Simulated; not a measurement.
Results of a calculation; reference values are marked as such.
Coulomb parameter of the 5f shell of the neptunium ion Np+ in the model configuration [Rn] 5f3 6d1 7s1 7p1, as a second difference U = [E(n + 0.5) + E(n - 0.5) - 2 E(n)] / (0.5)^2 with all orbitals relaxed. "Bare": the charge of the atom changes with n. "Screened": the 7p shell takes up the change at fixed total charge, which measures U(5f,5f) + U(7p,7p) - 2 U(5f,7p). Code: a radial shooting solver on a logarithmic mesh with Libxc functionals. Model: Dirac Kohn-Sham, BLYP, spin-unpolarised, spherical densities, point nucleus; open shells are shared between the two j in proportion to 2j + 1.

case,configuration,E - E(n) (eV)
start,[Rn] 5f3 6d1 7s1 7p1,0.000
bare +0.5,[Rn] 5f3.5 6d1 7s1 7p1,-6.586
bare -0.5,[Rn] 5f2.5 6d1 7s1 7p1,9.583
screened +0.5,[Rn] 5f3.5 6d1 7s1 7p0.5,-4.069
screened -0.5,[Rn] 5f2.5 6d1 7s1 7p1.5,5.357

U(bare) = 11.985 eV, U(screened by 7p) = 5.152 eV.

Timing: 5 timed runs behind this took 0.26 to 0.27 s of wall time each (median 0.27 s), on one thread (processor not recorded).
